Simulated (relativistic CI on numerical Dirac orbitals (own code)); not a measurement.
## Calculated levels, Rf2+

Calculated at this level of theory: Dirac-Coulomb-Breit CI, separate exchange-only KLI orbitals for each configuration, a model potential for QED, valence Slater integrals scaled by 0.85, P86 correlation energy added to each configuration (own radial code, finite nucleus).

Configurations in the expansion (outside the closed core [Rn]): 5f¹⁴7s², 5f¹⁴7s6d, 5f¹⁴6d², 5f¹⁴7s7p, 5f¹⁴6d7p, 5f¹⁴7p², 5f¹⁴7s7d, 5f¹⁴6d7d, 5f¹⁴7s7f, 5f¹⁴6d6f, 5f¹⁴7s8s, 5f¹⁴7d², 5f¹⁴6d8s, 5f¹⁴7s8p, 5f¹⁴6d7f, 5f¹⁴5g6d, 5f¹⁴6f², 5f¹⁴7s6f, 5f¹⁴7p7d, 5f¹⁴7s9s, 5f¹⁴7s8d, 5f¹⁴6f7p, 5f¹⁴7s9p, 5f¹⁴7f², 5f¹⁴5g², 5f¹⁴7s10s, 5f¹³7s²6d, 5f¹⁴7s5g, 5f¹⁴7s9d, 5f¹⁴7p7f, 5f¹⁴6f8s, 5f¹⁴5g7p, 5f¹³7s²5g. Double excitations out of closed p, d and f shells are left out; levels of such configurations are missing from the list, as are those of other unlisted configurations, and high levels can miss mixing partners. These lack a partner that the ground configuration has and come out too high: 5f¹³7s²6d, 5f¹³7s²5g.

| No. | Configuration | Term | J | E (cm⁻¹) | % | Next component (%) | jj configuration (%) |
| --- | --- | --- | --- | --- | --- | --- | --- |
| 1 | 5f¹⁴7s² | ¹S | 0 | 0.0 | 95 | 4 5f¹⁴6d² ¹S | closed (95) |
| 2 | 5f¹⁴7s6d | ³D | 1 | 6342.3 | 100 |  | 7s 6d3/2 (100) |
| 3 | 5f¹⁴7s6d | ³D | 2 | 7392.1 | 82 | 15 ¹D | 7s 6d3/2 (90) |
| 4 | 5f¹⁴7s6d | ³D | 3 | 12516.2 | 100 |  | 7s 6d5/2 (100) |
| 5 | 5f¹⁴7s6d | ¹D | 2 | 14474.2 | 48 | 23 5f¹⁴6d² ¹D | 7s 6d5/2 (62) |
| 6 | 5f¹⁴6d² | ³F | 2 | 19306.4 | 84 | 14 5f¹⁴7s6d ¹D | 6d3/2^2 (57) |
| 7 | 5f¹⁴6d² | ³F | 3 | 22802.6 | 100 |  | 6d3/2 6d5/2 (100) |
| 8 | 5f¹⁴6d² | ³F | 4 | 26717.0 | 89 | 11 ¹G | 6d3/2 6d5/2 (52) |
| 9 | 5f¹⁴6d² | ³P | 0 | 26952.3 | 91 | 7 ¹S | 6d3/2^2 (83) |
| 10 | 5f¹⁴6d² | ³P | 1 | 29872.6 | 100 |  | 6d3/2 6d5/2 (100) |
| 11 | 5f¹⁴6d² | ³P | 2 | 30441.0 | 69 | 19 ¹D | 6d3/2 6d5/2 (76) |
| 12 | 5f¹⁴6d² | ¹G | 4 | 34244.4 | 89 | 11 ³F | 6d5/2^2 (52) |
| 13 | 5f¹⁴7s7p | ³P° | 0 | 36148.6 | 99 | 1 5f¹⁴6d7p ³P° | 7s 7p1/2 (99) |
| 14 | 5f¹⁴6d² | ¹D | 2 | 37109.9 | 55 | 30 ³P | 6d5/2^2 (84) |
| 15 | 5f¹⁴7s7p | ³P° | 1 | 38525.8 | 73 | 15 ¹P° | 7s 7p1/2 (85) |
| 16 | 5f¹⁴6d7p | ³F° | 2 | 47787.2 | 73 | 22 ¹D° | 6d3/2 7p1/2 (100) |
| 17 | 5f¹⁴6d² | ¹S | 0 | 48377.0 | 83 | 9 ³P | 6d5/2^2 (80) |
| 18 | 5f¹⁴6d7p | ³D° | 1 | 53995.0 | 46 | 22 ¹P° | 6d3/2 7p1/2 (73) |
| 19 | 5f¹⁴7s7p | ³P° | 2 | 55574.5 | 72 | 13 5f¹⁴6d7p ³P° | 7s 7p3/2 (72) |
| 20 | 5f¹⁴6d7p | ³F° | 3 | 58464.1 | 72 | 18 ³D° | 6d5/2 7p1/2 (89) |
| 21 | 5f¹⁴6d7p | ³D° | 2 | 59477.4 | 28 | 27 5f¹⁴7s7p ³P° | 6d5/2 7p1/2 (69) |
| 22 | 5f¹⁴7s7p | ¹P° | 1 | 63807.1 | 45 | 38 5f¹⁴6d7p ³D° | 7s 7p3/2 (49) |
| 23 | 5f¹⁴6d7p | ³D° | 2 | 66120.9 | 50 | 28 ¹D° | 6d3/2 7p3/2 (97) |
| 24 | 5f¹⁴6d7p | ³D° | 3 | 68878.5 | 42 | 29 ¹F° | 6d3/2 7p3/2 (80) |
| 25 | 5f¹⁴6d7p | ³P° | 0 | 70597.2 | 98 | 1 5f¹⁴7s7p ³P° | 6d3/2 7p3/2 (98) |
| 26 | 5f¹⁴6d7p | ³P° | 1 | 70671.0 | 82 | 9 ³D° | 6d3/2 7p3/2 (75) |
| 27 | 5f¹⁴6d7p | ³F° | 4 | 72914.7 | 100 |  | 6d5/2 7p3/2 (100) |
| 28 | 5f¹⁴6d7p | ³P° | 2 | 74637.6 | 61 | 27 ¹D° | 6d5/2 7p3/2 (94) |
| 29 | 5f¹⁴6d7p | ¹F° | 3 | 76177.6 | 58 | 39 ³D° | 6d5/2 7p3/2 (86) |
| 30 | 5f¹⁴6d7p | ¹P° | 1 | 84736.5 | 60 | 21 5f¹⁴7s7p ¹P° | 6d5/2 7p3/2 (66) |

Energies count from the lowest computed level; ° marks odd parity. Filled j subshells are mostly left out of the jj labels.

The mean weight of the leading LS term, summed over parents, in these 30 levels is 75 %, and that of the leading jj configuration (from the same eigenvectors) 82 %.

For a near-neutral ion this model can misplace configurations by up to about 10,000 cm⁻¹ (more where the count of f electrons changes) and terms by 10 to 25 % of their spread. Rates follow the energies as ν³ (E1, M1) or ν⁵ (E2), so they and the lifetimes can be off by large factors. The fine structure of a lone outer electron comes out too small, for d and f at times inverted, and misplaced configurations move strength between like terms.

LS names give the leading component of a level, which can be under half, so a name can repeat, a term be missing and a line seem to break the LS rules.

The run behind this took 6.4 s of wall time on one thread of Arm Neoverse V1. The host was shared with other jobs.
